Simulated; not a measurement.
Spin states of disilazane, started from a rough parent molecule geometry. Each multiplicity (1, 3) was relaxed separately from this start (or a copy with other small noise):

```xyz
10

Si     1.5051    -0.2592     0.3939
N      0.0299    -0.0938    -0.5808
Si    -1.5422     0.3506    -0.1030
H      2.5887    -0.4436    -0.6134
H      1.6130     0.9340     1.1703
H      1.4345    -1.4480     1.2699
H      0.1340    -0.5916    -1.4822
H     -2.2020    -0.6562     0.6272
H     -2.2150     0.6382    -1.3689
H     -1.3460     1.5696     0.6872
```

Charge 0. Energies are electronic, without zero-point terms. Runs at multiplicity 5 are not shown (unconverged, doubtful or too high), so this orders the listed states alone. The multiplicity alone is fixed; the spatial state is the one that the search reached.

Results with PBE0/def2-TZVP (unrestricted):

| state | ΔE (kcal/mol) | <S²> | point group | bonding | Hessian |
|---|---|---|---|---|---|
| singlet | 0.0 | 0.00 | Cs | same bonds | minimum |
| triplet | 90.5 | 2.00 | C1 | complex of H6NSi2 + H (closest contact H···H 2.9 Å), [H].[SiH2]N[SiH3] | very flat minimum (lowest mode 12 cm⁻¹; its symmetry is not resolved) |

- singlet: Bond lengths (Å): Si1–N2 1.726, Si1–H4 1.489, Si1–H5 1.484, Si1–H6 1.490, N2–Si3 1.726, N2–H7 1.011, Si3–H8 1.490, Si3–H9 1.489 (the first ones only); angles (°): N2–Si1–H4 111.0, N2–Si1–H5 107.4, N2–Si1–H6 112.5, H4–Si1–H5 109.8, H4–Si1–H6 107.1, H5–Si1–H6 109.0, Si1–N2–Si3 129.2, Si1–N2–H7 115.3 (the first ones only).
- triplet: Bonds (Å): Si1–N2 1.730, Si1–H4 1.495, Si1–H5 1.491, N2–Si3 1.731, N2–H7 1.011, Si3–H8 1.488, Si3–H9 1.488, Si3–H10 1.484; angles (°): N2–Si1–H4 108.8, N2–Si1–H5 107.7, H4–Si1–H5 110.6, Si1–N2–Si3 128.3, Si1–N2–H7 115.0, Si3–N2–H7 116.1, N2–Si3–H8 111.9, N2–Si3–H9 111.1 (the first ones only); closest contact between the pieces: H6···H7 2.89.

triplet: Which piece holds the spin is not read from the run.
triplet: Distances between the pieces and their soft modes are only loosely converged.
